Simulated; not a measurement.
`[F][GeH]([F])[Cl]` + `CCO` → `CC[O][GeH]([F])[F]` + HCl at 500 K and 1 bar (ligand exchange at a Ge–Cl bond).

Computed with an electronic-structure code on PBE0-D4/def2-TZVP structures; ΔE is electronic, products minus reactants. CCSD(T)/CBS adds triple-zeta CCSD(T) − MP2 to the extrapolated MP2 energy (def2 sets, frozen cores). This one scheme is used for every species. For Ge outer-core shells are correlated without core-valence functions, which leaves a few kJ/mol of doubt a bond. Scalar relativity is left out up to krypton. One conformer a species, not always the lowest.

| species | CCSD(T)/CBS energy (Eh) | H − E (kJ/mol) | S (J/(mol·K)) |
| --- | --- | --- | --- |
| `[F][GeH]([F])[Cl]` | -2736.19042 | 70.0 | 357.9 |
| `CCO` | -154.88256 | 240.4 | 310.3 |
| `CC[O][GeH]([F])[F]` | -2430.68207 | 272.0 | 464.1 |
| HCl | -460.38127 | 32.5 | 201.9 |

H − E and S are ideal-gas, rigid-rotor, harmonic terms from PBE0-D4/def2-TZVP, for one conformer and one mirror image of each species. 1 Eh = 2625.50 kJ/mol, R = 8.31446 J/(mol·K).

Q: By hand: ΔE, ΔH, ΔS and ΔG.

A: ΔE = (-2430.68207) + (-460.38127) − (-2736.19042) − (-154.88256) = 0.00964 Eh = 25.3 kJ/mol. Δ(H − E) = 272.0 + 32.5 − 70.0 − 240.4 = -5.9, so ΔH = 19.4 kJ/mol. ΔS = 464.1 + 201.9 − 357.9 − 310.3 = -2.2 J/(mol·K). ΔG = 19.4 − 500 × (-2.2)/1000 = 20.5 kJ/mol.

Q: By hand: the equilibrium constant, and the temperature at which ΔG would vanish if ΔH and ΔS stayed fixed.

A: log₁₀ K = −ΔG/(RT ln 10) = -2.1. ΔH and −TΔS have one sign here, so there is no such temperature. One of them is within its doubt of zero, so this could turn.

The number of gas molecules stays the same, so ΔS is small and ΔH decides. A doubt of 5 kJ/mol in ΔE shifts log₁₀ K by 0.5 here. Other conformers and mirror images would add mixing entropy, several J/(mol·K) or more a flexible species. Modes under 60 cm⁻¹, often nearly free rotors, make the harmonic entropy too high. These are equilibria of isolated gas molecules and say nothing of rates. Largest T1 diagnostic: 0.012 (customary marks: 0.02 for closed shells, 0.045 for open ones).

Wall times of runs on species here (2 to 12 atoms): PBE0-D4/def2-TZVP relaxation (4 runs), 0.65 to 35 s each on 2 threads, plus one NVIDIA H100 GPU for one of the runs; PBE0-D4/def2-TZVP vibrational analysis (4 runs), 1.5 s to 2.6 min each on 2 threads, plus one NVIDIA H100 GPU for one of the runs. The processor wasn't recorded. Some GPUs were shared with other jobs. The program was a development build.
